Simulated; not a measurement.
Q: Coulomb parameter of the 6d shell of the dubnium ion Db2+ in the model configuration [Rn] 5f14 6d2 7s1, as a second difference U = [E(n + 0.5) + E(n - 0.5) - 2 E(n)] / (0.5)^2 with all orbitals relaxed. "Bare": the charge of the atom changes with n. "Screened": the 7s shell takes up the change at fixed total charge, which measures U(6d,6d) + U(7s,7s) - 2 U(6d,7s). Method: scalar-relativistic Kohn-Sham, r2SCAN, spin-unpolarised, spherical densities, finite nucleus; meta-GGA in the generalised Kohn-Sham scheme; Fermi nuclear charge, rms radius 5.96 fm (estimated from 0.836 A^(1/3) + 0.57 fm); computed with a radial shooting solver on a logarithmic mesh with Libxc functionals. Estimate both.

A: U(bare) = 9.461 eV, U(screened by 7s) = 0.071 eV, against the Slater integral F0(6d,6d) = 11.437 eV with frozen orbitals.

Time and hardware: 5 timed runs behind this needed 0.22 to 0.25 s of wall time each (median 0.23 s), on one thread of Arm Neoverse N1. The hosts were shared, so the times are rough.
